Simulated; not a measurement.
Computed with an electronic-structure code on PBE0-D4/def2-TZVP structures; ΔE is electronic, products minus reactants. CCSD(T)/CBS adds triple-zeta CCSD(T) − MP2 to the extrapolated MP2 energy (def2 sets, frozen cores). DFT in def2-TZVPP. B3LYP here is the variant with VWN-RPA as its local correlation; programs differ in this. One conformer a species, not always the lowest.

`CN([SiH2]F)[SiH2]Cl` + `C=CCN` → `C=CCN[SiH2]Cl` + `CN[SiH2]F`  (ligand exchange at the Si–N bond)

Is it downhill or uphill in electronic energy at CCSD(T)/CBS, and by how much? (Estimate.)

The program gave: Downhill: ΔE = -0.08 eV.

What do these levels give: r2SCAN-D4, PBE0-D4, B3LYP-D4, ωB97X-V, B2PLYP, PBE, r2SCAN, PBE0, B3LYP, MP2/def2-QZVPP, SCS-MP2/def2-QZVPP, HF/CBS(def2)? (An estimate is asked.)

The calculation gave: r2SCAN-D4 -0.13, PBE0-D4 -0.13, B3LYP-D4 -0.13, ωB97X-V -0.11, B2PLYP -0.13, PBE -0.16, r2SCAN -0.13, PBE0 -0.15, B3LYP -0.17, MP2/def2-QZVPP -0.07, SCS-MP2/def2-QZVPP -0.08, HF/CBS(def2) -0.13 eV.

Largest T1 diagnostic among the species: 0.011.

In def2-TZVPP, CCSD(T) changes the Hartree–Fock value by +0.07 eV (the triples alone add +0.01 eV) and MP2 changes it by +0.07 eV. The D4 term adds +0.04 eV with B3LYP and +0.02 eV with PBE0; it sums over pairs of atoms, weighted by their polarisabilities, and B3LYP, whose exchange is more repulsive, gets the larger term.

Wall times of runs on species here (10 to 14 atoms): PBE0-D4/def2-TZVPP single point (4 runs), 1.9 to 17 s each on 2 threads, plus one NVIDIA H100 GPU for 2 of the runs; PBE0-D4/def2-TZVP vibrational analysis (2 runs), 86 s to 3.2 min each on 2 threads. The processor was AMD EPYC 7R13 (where recorded). Some hosts and some GPUs were shared, so the times are rough. The program was a development build.
